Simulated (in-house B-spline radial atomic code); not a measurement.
# The rutherfordium ion Rf⁴⁺: [Rn] 5f13 8s1 (an excited or competing configuration)

All numbers are computed (Dirac-Hartree-Fock, average of configuration; Fermi nucleus of rms radius 5.95324 fm) with a radial B-spline atomic code at the basis-set limit, not measured.

Z_r = [3n² - l(l+1)]/(2<r>); Z_e = n√(-2ε); the last column is Slater's effective charge. Values are occupation-weighted means over j. An effective charge above Z reflects the relativistic contraction of the inner shells.

```
shell  electrons   ε (eV)  <r> (bohr)     Z_r     Z_e  Slater
   1s          2  -158120     0.01124  133.40  107.80  103.70
   2s          2   -31280     0.04624  129.76   95.90   99.85
   2p          6   -25489     0.04466  111.95   86.57   99.85
   3s          2  -8332.4      0.1213  111.28   74.24   92.75
   3p          6    -6724      0.1273   98.20   66.69   92.75
   3d         10    -5255      0.1188   88.37   58.96   82.85
   4s          2  -2361.2      0.2611   91.90   52.69   76.25
   4p          6  -1823.5      0.2837   81.08   46.31   76.25
   4d         10  -1274.5      0.2962   70.89   38.71   64.85
   4f         14   -782.6      0.2851   63.14   30.34   53.45
   5s          2  -618.68      0.5294   70.83   33.72   46.35
   5p          6  -439.75      0.5965   61.19   28.43   46.35
   5d         10  -246.84      0.6912   49.91   21.30   32.85
   6s          2  -140.82       1.137   47.47   19.30   15.20
   6p          6  -91.451       1.374   38.57   15.56   15.20
   5f         13  -78.777      0.9017   34.93   12.03   21.80
   8s          1   -22.06       4.724   20.32   10.19    5.00
```

The least bound orbital is 8s1/2 at -22.06 eV, and it is also the most diffuse (<r> = 4.724 bohr).

Spin-orbit splittings of the orbital energies (j = l + 1/2 above j = l - 1/2 when positive): 2p 7198 eV, 3p 1725 eV, 3d 318.3 eV, 4p 481.4 eV, 4d 83.74 eV, 4f 23.51 eV, 5p 127.8 eV, 5d 19.27 eV, 6p 24.66 eV, 5f 3.273 eV.

For the 1s electron the small component carries 17.1 % of the norm, the zero-frequency Breit interaction raises the level by 794 eV, self-energy by 590.1 eV, and vacuum polarisation lowers it by 179.7 eV.

The run behind this took 2 s (wall time) on one thread (processor not recorded).
